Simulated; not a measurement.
Species: the radium ion Ra3+. Configuration: [Xe] 4f14 5d10 6s1.75 6p5.25 (fractional occupations, a model configuration). All-electron calculation, Dirac Kohn-Sham, Wu-Cohen GGA, spin-unpolarised, spherical densities, finite nucleus; open shells are shared between the two j in proportion to 2j + 1; Fermi nuclear charge, rms radius 5.7211 fm. Program: a radial shooting solver on a logarithmic mesh with Libxc functionals.

Normalised radial functions P(r) = r R(r) (large component), r in bohr:

r	5p1/2	6d5/2
0.001959	0.0371	0.0000
0.002655	0.0510	0.0001
0.003599	0.0707	0.0001
0.004916	0.0995	0.0003
0.006663	0.1386	0.0008
0.009103	0.1924	0.0019
0.01234	0.2574	0.0041
0.01685	0.3287	0.0090
0.02284	0.3806	0.0186
0.03096	0.3740	0.0359
0.04229	0.2502	0.0649
0.05731	-0.0146	0.1027
0.0783	-0.3607	0.1374
0.1061	-0.5416	0.1361
0.1438	-0.2976	0.0641
0.1965	0.3525	-0.0791
0.2663	0.7790	-0.1953
0.3638	0.3418	-0.1518
0.493	-0.6933	0.0707
0.6682	-1.3482	0.2957
0.9128	-1.1169	0.2845
1.237	-0.5146	-0.0170
1.69	-0.1260	-0.4295
2.291	-0.0159	-0.6698
3.129	-0.0008	-0.6035
4.241	0.0000	-0.3519
5.748	0.0000	-0.1199
7.852	0.0000	-0.0197

5p1/2: eigenvalue -213.15 eV, 3 radial nodes at r = 0.0565, 0.168, 0.405 bohr, <r> = 0.768 bohr, 90 % of the charge inside 1.10 bohr. 6d5/2 (empty): eigenvalue -19.885 eV, 3 radial nodes at r = 0.167, 0.454, 1.22 bohr, <r> = 2.85 bohr, 90 % of the charge inside 4.15 bohr.

The run behind this needed 0.27 s on one thread (processor not recorded).
